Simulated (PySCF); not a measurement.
## Dipole response of Ra(2+) (radium, charge +2)

[Rn], closed-shell 1S. All numbers are calculated (PySCF 2.14, scalar relativity by spin-free X2C-1e, in aug-cc-pVDZ-X2C). Coupled (time-dependent) response in atomic units; α is the mean over directions. A double-zeta set is small for polarisabilities.

| method | mean α (bohr³) | C₆ (like pair) | S(−4) |
| --- | --- | --- | --- |
| UHF | 11.92 | 83.02 | 20.06 |
| PBE | 12.30 | 86.39 | 21.77 |
| PBE0 | 12.03 | 83.70 | 20.68 |
| PBEsol | 12.19 | 85.17 | 21.35 |

S(−4) is the Cauchy moment in α(ω) = α(0) + S(−4) ω² + …

α(iu) at PBE0:

| u (hartree) | α(iu) (bohr³) |
| --- | --- |
| 0 | 12.03 |
| 0.0500 | 11.98 |
| 0.100 | 11.82 |
| 0.200 | 11.26 |
| 0.300 | 10.42 |
| 0.500 | 8.443 |
| 0.750 | 6.176 |
| 1.00 | 4.500 |
| 1.50 | 2.545 |
| 2.00 | 1.586 |
| 3.00 | 0.7667 |
| 5.00 | 0.2903 |

For an ion, C₆ is the dispersion term alone; charge-induced terms of lower order in 1/R come first.

Spin-orbit coupling, which splits the p, d and f shells strongly at this Z, is absent.
